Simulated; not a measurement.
Geometry (Å), basis def2-TZVP:
```xyz
2

Si     0.00000     0.00000    -1.03360
S      0.00000     0.00000     0.90440
```

Output of a run of the program:

```
Functional definition: HF
integrals: 0.01 GiB planned
630 factors; their error is unknown
mean field: 0.11 GiB planned
mean field evaluation 1: about -18679.0456 eV, gradient 1.8e1 eV
mean field evaluation 2: about -18679.7181 eV, gradient 1.3e1 eV
mean field evaluation 4: about -18680.2501 eV, gradient 4.0e-1 eV
mean field evaluation 8: about -18680.5076 eV, gradient 2.4e-5 eV
mean field -18680.50762474 eV, -686.4959931064 hartree, gradient 2.5e-5 eV, S^2 0.000000; 0 other end points of the search recorded, 0 dependent functions left out
the calculation of the forces begins
reference -18680.50762474 eV, -686.4959931064 hartree; 15, 15 occupied and 59, 59 virtual orbitals, 630 factors
relax step   1: F+E_penalty+E_count = -18680.50762474 eV  Δ(F+E_penalty+E_count) = +0.000e0 eV  max|allowed force component| = 9.661e-1 eV/Å  Δτ_max = 0.0000 Å  (33 SCF iters, accepted)
these checks for a lower state are left out or cut short: starts, cluster_reference, orbital_swaps, neighbouring_geometries, increment
integrals: 0.01 GiB planned
630 factors; their error is unknown
mean field: 0.11 GiB planned
mean field evaluation 16: about -18680.5197 eV, gradient 3.8e-1 eV
mean field -18680.51977714 eV, -686.4964396988 hartree, gradient 2.1e-5 eV, S^2 0.000000; 0 other end points of the search recorded, 0 dependent functions left out
the calculation of the forces begins
reference -18680.51977714 eV, -686.4964396988 hartree; 15, 15 occupied and 59, 59 virtual orbitals, 630 factors
relax step   2: F+E_penalty+E_count = -18680.51977714 eV  Δ(F+E_penalty+E_count) = -1.215e-2 eV  max|allowed force component| = 3.454e-1 eV/Å  Δτ_max = 0.0185 Å  (31 SCF iters, accepted)
these checks for a lower state are left out or cut short: starts, cluster_reference, orbital_swaps, neighbouring_geometries, increment
integrals: 0.01 GiB planned
630 factors; their error is unknown
mean field: 0.11 GiB planned
mean field -18680.52135441 eV, -686.4964976623 hartree, gradient 2.0e-5 eV, S^2 0.000000; 0 other end points of the search recorded, 0 dependent functions left out
the calculation of the forces begins
reference -18680.52135441 eV, -686.4964976623 hartree; 15, 15 occupied and 59, 59 virtual orbitals, 630 factors
relax step   3: F+E_penalty+E_count = -18680.52135441 eV  Δ(F+E_penalty+E_count) = -1.577e-3 eV  max|allowed force component| = 2.727e-3 eV/Å  Δτ_max = 0.0046 Å  (32 SCF iters, accepted)
integrals: 0.01 GiB planned
630 factors; their error is unknown
mean field: 0.11 GiB planned
mean field evaluation 32: about -18680.5214 eV, gradient 3.2e-4 eV
mean field -18680.52135441 eV, -686.4964976623 hartree, gradient 2.0e-5 eV, S^2 0.000000; 1 other end points of the search recorded, 0 dependent functions left out
the calculation of the forces begins
reference -18680.52135441 eV, -686.4964976623 hartree; 15, 15 occupied and 59, 59 virtual orbitals, 630 factors
Total energy: -18680.52135441 eV, -686.4964976623 hartree
Atom 0 at     0.000000    -0.000000    -1.019632 Å, force     0.000000     0.000000    -0.002727 eV/Å
Atom 1 at    -0.000000     0.000000     0.890433 Å, force    -0.000000    -0.000000     0.002727 eV/Å
Dipole moment:    -0.000000    -0.000000    -0.453425 e Å
```

Problem. Write an input that produces this run.

Solution. Several could match; the one computed here: 
Input:
```yaml
crystal:
  periodic: [false, false, false]
  atoms:
    - {symbol: Si, position_ang: [-0.00000000, -0.00000000, -1.03359826]}
    - {symbol: S, position_ang: [0.00000000, 0.00000000, 0.90439848]}
basis:
  gaussian:
    orbitals: def2-TZVP
hamiltonian:
  xc: {name: HF}
relax: {f_tol: 0.003, max_steps: 100}
```
